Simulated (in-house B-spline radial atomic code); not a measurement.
Ionisation energies with and without relativity, with size and susceptibility from the Dirac run. Dirac energy differences include first-order Breit, QED and recoil terms. NIST's values go from ground level to ground level; the uncertainty of those that are theory runs from under 0.1 % in few-electron ions to several per cent in heavy many-electron ones. Computed with a B-spline radial code for spherical atoms: non-relativistic Hartree-Fock and Dirac-Hartree-Fock, averages of the configuration (point nuclei without relativity, finite nuclei with it).

For ions that NIST doesn't list, the configuration is carried over from the isoelectronic series.

```tsv
ion	configuration	configuration after	ionisation non-relativistic (eV)	ionisation Dirac Breit and QED (eV)	tabulated value (eV)	tabulated kind	radius at density 0.001 (bohr)	diamagnetic susceptibility (10⁻⁶ cm³/mol)
K2+	[Ne] 3s2 3p5	[Ne] 3s2 3p4	45.59	45.58	45.8031	semi-empirical	3.079	-12.352
Zn2+	[Ar] 3d10	[Ar] 3d9	37.48	37.15	39.7233	measured	2.785	-11.669
Zr2+	[Kr] 4d2	[Kr] 4d1	?	?	?	semi-empirical	?	?
Mo2+	[Kr] 4d4	[Kr] 4d3	25.65	25.26	27.13	semi-empirical	3.575	-24.65
Rh2+	[Kr] 4d7	[Kr] 4d6	31.18	30.70	31.06	semi-empirical	3.38	-24.129
Te2+	[Kr] 4d10 5s2 5p2	[Kr] 4d10 5s2 5p1	?	?	?	measured	?	?
Rg2+	[Rn] 5f14 6d7 7s2	[Rn] 5f14 6d6 7s2	38.44	33.27	-	-	3.905	-50.187
```

Question: Fill in the row of Zr2+.

Answer: ionisation non-relativistic (eV): 21.86; ionisation Dirac Breit and QED (eV): 21.53; tabulated value (eV): 23.17; radius at density 0.001 (bohr): 3.635; diamagnetic susceptibility (10⁻⁶ cm³/mol): -24.048.

Question: Fill in the row of Te2+.

Answer: ionisation non-relativistic (eV): 26.14; ionisation Dirac Breit and QED (eV): 26.27; tabulated value (eV): 27.84; radius at density 0.001 (bohr): 3.963; diamagnetic susceptibility (10⁻⁶ cm³/mol): -32.205.

Time and hardware: 28 timed runs behind this took 0.03 to 2.3 s of wall time each (median 0.51 s), on one thread (processor not recorded).
